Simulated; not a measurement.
Isolated molecules relaxed with PBE0-D4/def2-TZVP; ΔE leaves out vibrations. CBS: MP2 limit from def2 TZ/QZ plus the TZ coupled-cluster correction, frozen cores. DFT in def2-TZVPP.

Reaction (substitution at a C–C bond): `CC(C)(C)[SiH3]` + `CN[SiH3]` → `CN(C)[SiH3]` + `CC(C)[SiH3]`

**Question.** Is it downhill or uphill in electronic energy at CCSD(T)/CBS, and by how much? (Best estimate.)

**Answer.** The calculation gave: Uphill: ΔE = +32.5 kJ/mol.

**Question.** What do these levels give: PBE-D4, BLYP-D4, r2SCAN-D4, CAM-B3LYP-D4, ωB97X-V, r2SCAN, r2SCANh, RPA@PBE/def2-TZVPP, HF/def2-SVP, MP2/def2-SVP, CCSD(T)/def2-TZVPP, SCS-MP2/def2-QZVPP? (Estimate.)

**Answer.** The program gave: PBE-D4 26.1, BLYP-D4 24.2, r2SCAN-D4 29.0, CAM-B3LYP-D4 26.1, ωB97X-V 28.1, r2SCAN 28.4, r2SCANh 28.6, RPA@PBE/def2-TZVPP 28.8, HF/def2-SVP 17.7, MP2/def2-SVP 29.4, CCSD(T)/def2-TZVPP 31.0, SCS-MP2/def2-QZVPP 31.7 kJ/mol.

Largest T1 diagnostic among the species: 0.010.

At CCSD(T), def2-SVP lies −6.8 kJ/mol from the extrapolated value and def2-TZVPP −1.5 kJ/mol. The D4 term adds +3.4 kJ/mol with B3LYP and +1.9 kJ/mol with PBE0; it sums over pairs of atoms, weighted by their polarisabilities, and B3LYP, whose exchange is more repulsive, gets the larger term.

B3LYP here is the variant with VWN-RPA as its local correlation; programs differ in this.

Wall times of runs on species here (10 to 17 atoms): BLYP-D4/def2-TZVPP single point (4 runs), 1.3 to 3 s each; PBE0-D4/def2-TZVP vibrational analysis (3 runs), 97 s to 2.8 min each. They ran on 2 to 4 threads of various AMD EPYC and Intel Xeon processors (where recorded). Some hosts were shared with other jobs. The program was a development build.
